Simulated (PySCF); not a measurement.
**Rn: ionisation energy**

Rn [Rn] (1S) → Rn⁺ [Xe] 4f14 5d10 6s2 6p5 (2P), as a difference of total energies. Calculation: PySCF 2.14, in def2-TZVPPD with the def2 core potential (60 electrons) (7s6p4d2f, 59 functions); scalar relativity through the core potential. Correlated levels: valence: 5s2 5p6 5d10 frozen; valence and next inner shell: nothing frozen outside the core potential. The calculations carry no spin-orbit coupling.

```csv
method,ionisation energy (eV)
UHF,10.760
LDA,11.921
PBE,11.616
PBE0,11.671
r2SCAN,11.668
BP86,11.756
PW91,11.685
revPBE,11.536
r2SCAN0,11.704
MP2 (valence),11.501
SCS-MP2 (valence),11.442
MP2 (valence and next inner shell),11.671
SCS-MP2 (valence and next inner shell),11.557
```

Q: How much does correlation contribute at MP2 (valence and next inner shell)?

A: 11.671 − (10.760) = 0.911 eV, measured against UHF.

The reference lies between the lowest fine-structure levels, while these numbers refer to the centres of the terms.

Errors of the correlated levels include the incompleteness of this basis and the frozen core.

For comparison: 10.748 eV (measured; NIST Atomic Spectra Database, ionization energies).
